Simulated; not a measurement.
A geometry optimisation was started from the structure below. Si(Me)2(OMe)2, start shape: square planar, trans C/O, C/O.

```xyz
19

C     -0.9500    -2.0658    -0.2127
O      0.0663    -1.1841     0.1618
Si     0.0663     0.4556     0.1618
C     -1.8296     0.4556     0.1618
C      0.0663     2.3662     0.1618
O      1.6904     0.4556     0.1618
C      2.5694    -0.5991    -0.1079
H     -0.5639    -3.0797    -0.1095
H     -1.2537    -1.8997    -1.2498
H     -1.8247    -1.9453     0.4307
H     -2.2169    -0.3496    -0.4542
H     -2.2315     1.3854    -0.2242
H     -2.2184     0.3215     1.1659
H      0.4817     2.7607    -0.7630
H      0.6588     2.7632     0.9804
H     -0.9366     2.7714     0.2646
H      3.5839    -0.1987    -0.0819
H      2.4659    -1.3829     0.6457
H      2.3762    -1.0304    -1.0932
```
Charge 0, spin multiplicity 1.

Task: Where does a relaxation with B3LYP (VWN5)/def2-SVP, restricted as run take it?

Result: After 34 energy evaluations the energy has fallen by 78.7 kcal/mol and the intended bonds are there, in a shape that is tetrahedral. The end point (C2): minimum.

Final distances Si3–O2 1.674 Å, Si3–C4 1.871 Å, Si3–C5 1.871 Å, Si3–O6 1.674 Å; angles at Si3 105, 105, 110, 112, 112, 114°.

Bonds are judged by distance (1.2 times the sum of covalent radii, 1.32 for bridging hydrogen, 1.5 where pieces are held stiffly; atoms across a flat four-ring of two O, N, S or halogen bridges, and doubly bridged s-block atoms, are not joined).
